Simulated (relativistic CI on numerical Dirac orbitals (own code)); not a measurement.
## Sensitivity of the levels of Ds⁴⁵⁺ to α and to the nuclear radius

These numbers are calculated, not measured: Dirac-Coulomb-Breit CI, orbitals from a KLI potential per configuration, derivatives by finite differences, unscaled Slater integrals, QED left out (own radial code, finite nucleus).

Configuration list (outside the closed core [Kr] 4d10 4f14): 5s2 5p3, 5s 5p4, 5s2 5p2 5d, 5p5, 5s2 5p 5d2, 5s2 5p2 5f, 5s 5p3 5d, 5s2 5p 5f2. Levels of other configurations are missing.

With x = (α/α₀)² − 1 an excitation energy changes as ω = ω₀ + qx; K = 2q/ω₀ is the relative enhancement. Terms are leading LS components, so labels can repeat. The field-shift factor is F = δν/δ⟨r²⟩ for the transition from the lowest level.

Lowest level 5s2 5p3 2P°_3/2.

| Level | ω₀ (cm⁻¹) | q (cm⁻¹) | K | F (GHz/fm²) |
| --- | --- | --- | --- | --- |
| 5s2 5p2 5d 2D_3/2 | 1327667 | 79450 | 0.12 | 256 |
| 5s2 5p2 5d 2D_5/2 | 1704772 | 423100 | 0.496 | 305 |
| 5s2 5p3 4S°_3/2 | 1861589 | 3.263e+06 | 3.51 | -5650 |
| 5s2 5p3 2D°_5/2 | 1897161 | 3.25e+06 | 3.43 | -5630 |
| 5s2 5p3 2P°_1/2 | 1947193 | 3.257e+06 | 3.35 | -5630 |
| 5s 5p4 4P_5/2 | 2759793 | 3.49e+06 | 2.53 | -26300 |
| 5s 5p4 2S_1/2 | 2873636 | 3.488e+06 | 2.43 | -26000 |
| 5s 5p4 2P_3/2 | 2883866 | 3.462e+06 | 2.4 | -25200 |
| 5s2 5p2 5d 4F_5/2 | 3186929 | 3.343e+06 | 2.1 | -5380 |
| 5s2 5p2 5d 4D_1/2 | 3191965 | 3.35e+06 | 2.1 | -5420 |
| 5s2 5p2 5d 4F_3/2 | 3193369 | 3.35e+06 | 2.1 | -5600 |
| 5s2 5p2 5d 2G_7/2 | 3226084 | 3.339e+06 | 2.07 | -5330 |
| 5s2 5p2 5f 2F°_5/2 | 3303155 | 447000 | 0.271 | 314 |

At this charge energies of transitions that change n are usually good to better than 1 %, and those within a shell (Δn = 0) to a few per cent.
